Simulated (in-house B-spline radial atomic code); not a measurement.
Successive ionisation energies of astatine; each step leads to the configuration of the next row (after the last: [Ar] 3d3/2(4) 3d5/2(2)). Dirac energy differences include first-order Breit, QED and recoil terms. NIST's values go from ground level to ground level; the uncertainty of those that are theory runs from under 0.1 % in few-electron ions to several per cent in heavy many-electron ones. Computed with a radial B-spline atomic code at the basis-set limit: Dirac-Hartree-Fock, jj configuration that fills j = l - 1/2 first, finite nuclei.

A number in brackets counts the electrons of a j subshell.

| ion | configuration | ionisation energy (eV) | tabulated value (eV) | tabulated kind | computed minus tabulated (eV) | highest orbital | largest mean radius (bohr) |
| --- | --- | --- | --- | --- | --- | --- | --- |
| At47+ | [Kr] 4d3/2(2) | 2507.7 | 2510 | tabulated theory | -2 | 4d3/2 | 0.35067 |
| At48+ | [Kr] 4d3/2(1) | ? | ? | tabulated theory | ? | ? | ? |
| At49+ | [Ar] 3d10 4s2 4p6 | ? | ? | tabulated theory | ? | ? | ? |
| At50+ | [Ar] 3d10 4s2 4p1/2(2) 4p3/2(3) | 2907.6 | 2905 | tabulated theory | 3 | 4p3/2 | 0.34543 |
| At51+ | [Ar] 3d10 4s2 4p1/2(2) 4p3/2(2) | 2974.8 | 2977 | tabulated theory | -2 | 4p3/2 | 0.34383 |
| At52+ | [Ar] 3d10 4s2 4p1/2(2) 4p3/2(1) | 3042.5 | 3042 | tabulated theory | 0 | 4p3/2 | 0.34225 |
| At53+ | [Ar] 3d10 4s2 4p1/2(2) | 3311.8 | 3312 | tabulated theory | 0 | 4p1/2 | 0.3237 |
| At54+ | [Ar] 3d10 4s2 4p1/2(1) | 3387.6 | 3388 | tabulated theory | 0 | 4p1/2 | 0.32251 |
| At55+ | [Ar] 3d10 4s2 | 3573.2 | 3573 | tabulated theory | 0 | 4s1/2 | 0.32132 |
| At56+ | [Ar] 3d10 4s1 | 3648.7 | 3649 | semi-empirical | 0 | 4s1/2 | 0.31988 |
| At57+ | [Ar] 3d10 | 5975.7 | 5976 | tabulated theory | 0 | 3d5/2 | 0.16756 |
| At58+ | [Ar] 3d3/2(4) 3d5/2(5) | ? | ? | tabulated theory | ? | ? | ? |
| At59+ | [Ar] 3d3/2(4) 3d5/2(4) | 6284.1 | 6279 | tabulated theory | 5 | 3d5/2 | 0.16595 |
| At60+ | [Ar] 3d3/2(4) 3d5/2(3) | 6440.6 | 6445 | tabulated theory | -4 | 3d5/2 | 0.16515 |

Question: Fill in the row of At48+.

Answer: ionisation energy (eV): 2575.9; tabulated value (eV): 2576; computed minus tabulated (eV): 0; highest orbital: 4d3/2; largest mean radius (bohr): 0.34894.

Question: Fill in the row of At49+.

Answer: ionisation energy (eV): 2840.9; tabulated value (eV): 2841; computed minus tabulated (eV): 0; highest orbital: 4p3/2; largest mean radius (bohr): 0.34722.

Question: Fill in the row of At58+.

Answer: ionisation energy (eV): 6129.1; tabulated value (eV): 6122; computed minus tabulated (eV): 7; highest orbital: 3d5/2; largest mean radius (bohr): 0.16675.

Question: Where is the largest jump?

Answer: From At56+ to At57+, by a factor of 1.64 (3648.7 to 5975.7 eV); the highest orbital goes from 4s1/2 to 3d5/2.

Run times: 15 timed runs behind this took 0.27 to 0.6 s of wall time each (median 0.5 s), on one thread (processor not recorded).
